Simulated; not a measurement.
A set of 12 reactions (group exchange), with CCSD(T)/CBS values in kJ/mol:

```tsv
reaction	ΔE
`B[SiH]1OP1` + `CCCO` → `BC(C)CO` + `O1[SiH2]P1`	-4.6
`CC[SiH2]C#N` + SiH₄ → `CC[SiH2][SiH3]` + `C#N`	47.8
`B[Se][SiH2]Cl` + CH₄ → `B[Se][SiH2]C` + HCl	96.2
`[SiH3][SiH2][GeH2][SiH2][SiH3]` + `[SiH3][SiH2][GeH3]` → `[SiH3][SiH2][GeH2][GeH2][SiH2][SiH3]` + `[SiH3][SiH3]`	-18.0
`CCOC(=O)OC` + `CSC=S` → `CCSC=S` + `COC(=O)OC`	7.3
`[CH3][Al]([CH3])[F]` + `CF` → `[CH3][Al]([F])[CH2]F` + CH₄	18.7
`[CH3][Ga]([Cl])[c]1ccccc1` + `CCC` → `C[CH](C)[Ga]([CH3])[Cl]` + `c1ccccc1`	23.0
`BC[CH2][ZnH]` + `BC=C` → `BBC=C` + `C[CH2][ZnH]`	10.6
`C[SiH2]S[SiH](Cl)Cl` + `C=C` → `C=C[SiH2]S[SiH](Cl)Cl` + CH₄	-8.2
`C[SiH](F)[GeH3]` + `C=C` → `C=C[SiH](F)[GeH3]` + CH₄	-6.8
`CSC=O` + `CC(O)F` → `CC(O)(F)C=O` + CH₃SH	27.8
`[NH2][GeH2][SiH](N)O` + `[SiH3][SiH3]` → `N[SiH](O)[SiH2][SiH3]` + `[NH2][GeH3]`	9.2
```

Gas-phase electronic energies from the program, PBE0-D4/def2-TZVP geometries. CBS: MP2 limit from def2 TZ/QZ plus the TZ coupled-cluster correction, frozen cores. This one scheme is used for every species. DFT in def2-TZVPP. For Ga, Ge, Se outer-core shells are correlated without core-valence functions, which leaves a few kJ/mol of doubt a bond. Scalar relativity is left out up to krypton. Each species was taken in one conformer, which may not be the lowest. Close contacts that the SMILES don't draw, and that count in the energies: O···B 1.76 Å in `BC(C)CO`.

Question: Give the mean, mean absolute and largest difference (level minus CCSD(T)/CBS, kJ/mol) for: PBE-D4, ωB97X-V, ωB97M-V, B2PLYP, PBE0, HF/def2-TZVPP, MP2/def2-TZVPP, SCS-MP2/def2-TZVPP, CCSD/def2-TZVPP, CCSD(T)/def2-TZVPP, HF/def2-QZVPP, MP2/def2-QZVPP, SCS-MP2/def2-QZVPP, MP2/CBS(def2). (Estimate.)

Answer: the program gave:
```tsv
level	mean	mean absolute	largest
PBE-D4	-0.8	5.8	16.4
ωB97X-V	-0.7	1.9	-7.6
ωB97M-V	-0.2	2.4	-9.9
B2PLYP	2.1	3.0	7.8
PBE0	0.7	3.9	8.9
HF/def2-TZVPP	5.0	6.3	17.8
MP2/def2-TZVPP	0.4	4.3	-12.2
SCS-MP2/def2-TZVPP	0.8	3.5	11.1
CCSD/def2-TZVPP	-0.1	1.9	-6.3
CCSD(T)/def2-TZVPP	-0.4	1.4	-3.8
HF/def2-QZVPP	5.2	6.6	18.5
MP2/def2-QZVPP	0.7	4.1	-10.1
SCS-MP2/def2-QZVPP	1.1	3.2	10.5
MP2/CBS(def2)	0.9	4.0	-8.9
```

The largest T1 diagnostic in the set is 0.021, for `B[SiH]1OP1` (customary mark 0.02).

CCSD(T)/CBS is a level of theory with its own doubt, and the functionals carry their triple-zeta basis error, so these figures describe this set and don't rank the functionals.

Wall times of runs on species here (2 to 20 atoms): PBE-D4/def2-TZVPP single point (43 runs), 0.25 to 11 s each on 2 to 6 threads, plus one NVIDIA H100 GPU for 10 of the runs; B97M-V/def2-TZVPP single point (31 runs), 0.7 to 19 s each on 2 to 6 threads, plus one NVIDIA H100 GPU for 5 of the runs; MP2/def2-QZVPP single point (33 runs), 3.6 to 53 s each on 2 to 6 threads, plus one NVIDIA H100 GPU for 9 of the runs; PBE0-D4/def2-TZVP vibrational analysis (27 runs), 1.5 s to 3.9 min each on 2 to 4 threads, plus one NVIDIA H100 GPU for 2 of the runs. They ran on various AMD EPYC, Arm Neoverse and Intel Xeon processors (where recorded). Some hosts and some GPUs were shared, and the program was a development build.
